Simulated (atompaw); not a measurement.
**Cutoff test, thorium (Th), PAW (atompaw)**

atompaw 4.2.0.5 input, output lines left out:

```
Th 90
GGA-PBE scalarrelativistic loggrid 2001 logderivrange -5 5 251
7 7 6 5 0 0
7 0 1.75
7 1 0
6 2 2
5 3 0
0 0 0
c
c
c
c
c
v
v
c
c
c
c
v
v
c
c
c
v
c
v
3
3.00 2.50 2.60 2.35
n
n
y
1
n
y
0.35
n
custom rrkj vanderbiltortho besselshape
bessel
2.50
2.70
2.80
3.00
3.00
3.00
1.65
1.65
```

The pseudo-atom Hamiltonian at the reference potential is diagonalised in spherical Bessel functions j_l(qr) that vanish at 20 bohr, with q² up to the cutoff. All-electron valence levels (Ry): 6s -3.4762, 7s -0.4131, 6p -1.8182, 7p -0.1649, 6d -0.3235, 5f -0.3827.

How do the lowest levels (Ry) of each channel move with the cutoff, and are there ghosts?

| cutoff (Ry) | s #1 | s #2 | s #3 | p #1 | p #2 | p #3 | d #1 | f #1 | f #2 | Σ f·Δε (mRy) |
| --- | --- | --- | --- | --- | --- | --- | --- | --- | --- | --- |
| 8 | -3.4741 | -0.3979 | -0.0454 | -1.8137 | -0.1476 | 0.0135 | -0.3199 | 0.0534 | 0.1442 | 65.2 |
| 10 | -3.4757 | -0.4075 | -0.0472 | -1.8175 | -0.1548 | 0.0112 | -0.3230 | 0.0532 | 0.1424 | 16.5 |
| 12 | -3.4757 | -0.4119 | -0.0480 | -1.8179 | -0.1617 | 0.0089 | -0.3234 | 0.0528 | 0.1398 | 5.5 |
| 18 | -3.4761 | -0.4130 | -0.0483 | -1.8182 | -0.1647 | 0.0078 | -0.3235 | 0.0498 | 0.1165 | 0.7 |
| 21 | -3.4761 | -0.4130 | -0.0483 | -1.8182 | -0.1648 | 0.0078 | -0.3235 | 0.0366 | 0.0774 | 0.4 |
| 25 | -3.4761 | -0.4131 | -0.0483 | -1.8182 | -0.1649 | 0.0078 | -0.3235 | -0.1005 | 0.0577 | 0.3 |
| 400 | -3.4762 | -0.4131 | -0.0483 | -1.8182 | -0.1649 | 0.0078 | -0.3236 | -0.3827 | 0.0555 | 0.0 |

Result: no extra level below or beside the all-electron valence levels (s, p, d, f tested); 10 mRy is reached at 12 Ry and 1 mRy at 18 Ry.

The cutoffs count occupied waves only; the empty 5f level needs 45 Ry at the loose tolerance.

Time and hardware: the atompaw run behind this took 26 s of wall time on one thread (processor not recorded).
